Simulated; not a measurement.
The numbers below are computed, except where a source is named.
Dipole-allowed excitations along the series with 86 electrons in [Rn]. Code: a radial shooting solver on a logarithmic mesh with Libxc functionals. Model: scalar-relativistic Kohn-Sham, LB94 model potential, spin-unpolarised, spherical densities, finite nucleus; Fermi nuclear charge, rms radius of each element as measured or else 0.836 A^(1/3) + 0.57 fm. Time-dependent linear response with the Hartree and adiabatic LDA kernel, continuum included through the Sternheimer equations, no spin-orbit coupling, so fine structure and intercombination lines are absent. Lines are the poles of the dipole polarisability below minus the highest occupied eigenvalue, found on a grid refined at the orbital gaps; the lowest seven at most are given, and weak or close lines can be missed. The first line takes the name of the lowest orbital gap if no other gap lies below it; otherwise a line is named after a gap within 0.6 % of it, if that gap stands alone.

species  -e(HOMO) (eV)  lowest orbital gap (eV)  first line (eV)       f  strongest line (eV)  its f  static alpha (bohr^3)
Ra2+            34.563             6p-7s 16.390   16.509 (6p-7s)   0.463  20.086 (unassigned)   4.78                  13.64
Ac3+            47.678             6p-6d 20.399   21.073 (6p-7s)   0.321  24.133 (unassigned)   6.02                  10.04
Th4+            61.974             6p-6d 23.501   25.787 (6p-7s)  0.0558  28.043 (unassigned)   6.78                  7.735

Time and hardware: 3 timed runs behind this took 13 to 19 s of wall time each, on one thread (processor not recorded).
